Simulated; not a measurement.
The numbers below are computed, except where a source is named.
Task: Species: the nobelium ion No2+. Configuration: [Rn] 5f14 (the NIST ground configuration). Level of theory: scalar-relativistic Kohn-Sham, Slater X-alpha with alpha = 0.808, spin-polarised, spherical densities, finite nucleus; Fermi nuclear charge, rms radius 5.9 fm (estimated from 0.836 A^(1/3) + 0.57 fm) (a radial shooting solver on a logarithmic mesh with Libxc functionals). Some entries of the table are withheld. Estimate them.

| orbital | occ. | eigenvalue (eV) | <r> (bohr) | r(max) (bohr) |
|---|---|---|---|---|
| 1s | 2 | -150111.9 | 0.01161 | 0.006634 |
| 2s | 2 | -29299.92 | 0.04867 | 0.04082 |
| 2p | 6 | -23348.02 | 0.04686 | 0.03609 |
| 3s | 2 | -7652.887 | 0.1260 | 0.1165 |
| 3p | 6 | -6037.170 | 0.1327 | 0.1220 |
| 3d | 10 | -4853.225 | 0.1214 | (1) |
| 4s | 2 | -2074.012 | 0.2698 | 0.2580 |
| 4p | 6 | -1547.793 | 0.2953 | 0.2810 |
| 4d | 10 | -1096.069 | 0.3047 | 0.2832 |
| 4f | 14 | -644.9550 | 0.2932 | 0.2410 |
| 5s | 2 | -492.0832 | 0.5437 | (2) |
| 5p | 6 | -321.5399 | 0.6188 | 0.5863 |
| 5d | 10 | -164.9289 | (3) | 0.6517 |
| 6s | 2 | -80.7583 | 1.198 | 1.091 |
| 6p | 6 | -42.0830 | (4) | 1.342 |
| 5f | 14 | -23.0074 | 1.025 | 0.7785 |

Result: 
(1) 3d r(max) (bohr): 0.1002
(2) 5s r(max) (bohr): 0.5219
(3) 5d <r> (bohr): 0.7126
(4) 6p <r> (bohr): 1.535

Timing: the calculation behind this took 0.45 s of wall time on one thread (processor not recorded).
